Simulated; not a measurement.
## A relaxation, step by step

C2H7AlCl2O, closed shell, PBE0-D4/def2-TZVP. Settings:

```yaml
hamiltonian: {xc: pbe0, dispersion: d4}
relax: {f_tol: 0.005, max_steps: 200}
```

Start, a step off a saddle point along its unstable mode:

Al1  (-1.152, -0.133, 0.507)
C2  (0.274, -1.330, 1.219)
Cl3  (-2.189, -0.862, -1.217)
Cl4  (-2.298, 0.790, 1.967)
H5  (0.712, 0.070, 0.179)
O6  (0.304, 0.877, -0.109)
C7  (0.688, 1.309, -1.430)
H8  (-0.379, -2.181, 1.191)
H9  (1.185, -1.690, 0.705)
H10  (0.541, -1.125, 2.263)
H11  (0.526, 0.507, -2.162)
H12  (1.728, 1.611, -1.414)
H13  (0.060, 2.158, -1.699)
(Å)

| step | energy less the last (meV) | largest force component (eV/Å) |
| --- | --- | --- |
| 1 | 755.1 | 2.620 |
| 2 | 438.8 | 0.685 |
| 3 | 298.7 | 1.284 |
| 4 | 157.1 | 0.680 |
| 5 | 105.7 | 0.466 |
| 6 | 75.0 | 0.605 |
| 7 | 57.6 | 0.362 |
| 8 | 40.1 | 0.228 |
| 9 | 24.2 | 0.302 |
| 10 | 16.7 | 0.292 |
| 11 | 7.3 | 0.189 |
| 12 | 6.8 | 0.201 |
| 13 | 1.5 | 0.067 |
| 14 | 0.8 | 0.033 |
| 15 | 0.4 | 0.032 |
| 16 | 0.2 | 0.038 |
| 17 | 0.2 | 0.029 |
| 18 | 0.0 | 0.010 |
| 19 | 0.0 | 0.002 |
| 20 | 0.0 | 0.002 |

Step 5, positions (Å) and forces (eV/Å):

```tsv
atom	x	y	z	Fx	Fy	Fz
Al1	-1.021	-0.293	0.490	-0.024	0.282	-0.138
C2	0.105	-1.598	1.369	-0.025	-0.345	0.221
Cl3	-1.952	-0.812	-1.358	0.039	-0.014	0.046
Cl4	-2.180	1.033	1.672	0.031	-0.047	-0.045
H5	1.262	0.397	0.058	-0.287	0.064	0.129
O6	0.439	0.860	-0.158	0.410	-0.466	0.193
C7	0.579	1.417	-1.475	-0.181	0.164	0.255
H8	-0.505	-2.464	1.658	0.085	0.076	0.007
H9	0.909	-2.001	0.741	-0.041	0.039	-0.032
H10	0.555	-1.215	2.292	-0.027	0.008	-0.040
H11	0.461	0.638	-2.224	-0.012	0.018	-0.120
H12	1.560	1.884	-1.515	0.000	0.142	-0.219
H13	-0.211	2.156	-1.549	0.031	0.080	-0.256
```

Last step (20):

Al1  (-0.834, -0.422, 0.347)
C2  (0.024, -1.658, 1.573)
Cl3  (-1.601, -1.226, -1.478)
Cl4  (-1.990, 1.194, 1.103)
H5  (1.387, -0.011, -0.664)
O6  (0.681, 0.576, -0.373)
C7  (0.484, 1.632, -1.337)
H8  (-0.722, -2.311, 2.035)
H9  (0.745, -2.312, 1.072)
H10  (0.542, -1.135, 2.382)
H11  (0.135, 1.214, -2.282)
H12  (1.422, 2.173, -1.462)
H13  (-0.274, 2.286, -0.915)
(Å)

Time: 36 s of wall clock on 4 CPU threads of an AMD EPYC 7R13 and a share of one NVIDIA H100; the host was shared. Peak host memory: 0.95 GiB.
